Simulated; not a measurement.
`[CH3][Al]([F])[F]` + `N=C=O` → `O=C=[N][Al]([F])[F]` + CH₄ at 500 K and 1 bar (ligand exchange at the Al–C bond).

Gas-phase electronic energies from the program, PBE0-D4/def2-TZVP geometries. CCSD(T)/CBS is the MP2 limit (def2-TZVPP, def2-QZVPP) plus CCSD(T) − MP2 in def2-TZVPP, frozen cores. This one scheme is used for every species. One conformer a species, not always the lowest.

```json
{"species": "`[CH3][Al]([F])[F]`", "CCSD(T)/CBS energy (Eh)": "-481.63134", "H − E (kJ/mol)": "143.5", "S (J/(mol·K))": "376.7"}
{"species": "`N=C=O`", "CCSD(T)/CBS energy (Eh)": "-168.51995", "H − E (kJ/mol)": "77.7", "S (J/(mol·K))": "264.2"}
{"species": "`O=C=[N][Al]([F])[F]`", "CCSD(T)/CBS energy (Eh)": "-609.73954", "H − E (kJ/mol)": "89.9", "S (J/(mol·K))": "397.2"}
{"species": "CH₄", "CCSD(T)/CBS energy (Eh)": "-40.46206", "H − E (kJ/mol)": "135.6", "S (J/(mol·K))": "206.8"}
```

H − E and S are ideal-gas, rigid-rotor, harmonic terms from PBE0-D4/def2-TZVP, for one conformer and one mirror image of each species. 1 Eh = 2625.50 kJ/mol, R = 8.31446 J/(mol·K).

By hand: ΔE, ΔH, ΔS and ΔG.

ΔE = (-609.73954) + (-40.46206) − (-481.63134) − (-168.51995) = -0.05031 Eh = -132.1 kJ/mol. Δ(H − E) = 89.9 + 135.6 − 143.5 − 77.7 = 4.3, so ΔH = -127.8 kJ/mol. ΔS = 397.2 + 206.8 − 376.7 − 264.2 = -36.9 J/(mol·K). ΔG = -127.8 − 500 × (-36.9)/1000 = -109.3 kJ/mol.

By hand: the equilibrium constant, and the temperature at which ΔG would vanish if ΔH and ΔS stayed fixed.

log₁₀ K = −ΔG/(RT ln 10) = 11.4. ΔG = 0 at ΔH/ΔS = 3463 K, far beyond where these terms or the molecules hold.

ΔH outweighs TΔS. A doubt of 5 kJ/mol in ΔE shifts log₁₀ K by 0.5 here. Other conformers and mirror images would add mixing entropy, several J/(mol·K) or more a flexible species. Modes under 60 cm⁻¹, often nearly free rotors, make the harmonic entropy too high. These are equilibria of isolated gas molecules and say nothing of rates. Largest T1 diagnostic: 0.018 (customary marks: 0.02 for closed shells, 0.045 for open ones).

Wall-clock times of runs on species here (4 to 7 atoms): PBE0-D4/def2-TZVPP single point (4 runs), 0.25 to 3.4 s each on 2 threads; CCSD(T)/def2-TZVPP single point (4 runs), 0.55 to 32 s each on 2 threads, plus one NVIDIA H100 GPU for one of the runs; MP2/def2-QZVPP single point, 9 s on 2 threads; CCSD(T)/def2-QZVPP single point (3 runs), 4.8 to 28 s each on 2 threads, plus one NVIDIA H100 GPU for one of the runs; PBE0-D4/def2-TZVP relaxation (4 runs), 0.85 to 29 s each on 2 threads; PBE0-D4/def2-TZVP vibrational analysis (4 runs), 1.7 s to 2.5 min each on 2 threads. The processor wasn't recorded. Some GPUs were shared, and the program was a development build.
